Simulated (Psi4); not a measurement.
H2N (SMILES [NH2-]), charge -1, singlet, geometry from GFN2-xTB (a gas-phase anion, which may not be bound at this level). Base run: B3LYP/def2-TZVPD (Psi4).

Input for Psi4:
```
memory 2 GB

molecule {
-1 1
  N    -0.00186075    0.10526655    0.10524874
  H     0.81703017   -0.33632412   -0.38615523
  H    -0.80400491   -0.40054172   -0.35058595
}

set basis def2-tzvpd

energy('b3lyp')
print_variables()
```

The base run was repeated with changes; each row names its change, and settings that it needs were set with it.

| change | ΔE vs base (mEh) | basis functions | orbitals kept | SCF cycles |
|---|---|---|---|---|
| base | 0.000 | 55 | 55 | 9 |
| puream = off | -0.661 | 61 | 61 | 9 |
| s_tolerance = 1e-2 (with s_orthogonalization canonical) | 1.646 | 55 | 51 | 9 |
| s_tolerance = 1e-3 (with s_orthogonalization canonical) | 0.199 | 55 | 54 | 9 |
| s_tolerance = 1e-4 (with s_orthogonalization canonical) | 0.000 | 55 | 55 | 9 |
| s_tolerance = 1e-5 (with s_orthogonalization canonical) | 0.000 | 55 | 55 | 9 |
| s_orthogonalization = symmetric | 0.000 | 55 | 55 | 9 |
| s_orthogonalization = partialcholesky | 0.000 | 55 | 55 | 9 |
| s_tolerance = 1e-6 (with s_orthogonalization canonical) | 0.000 | 55 | 55 | 9 |

A gas-phase anion may not be bound at this level; its values then depend on the basis.
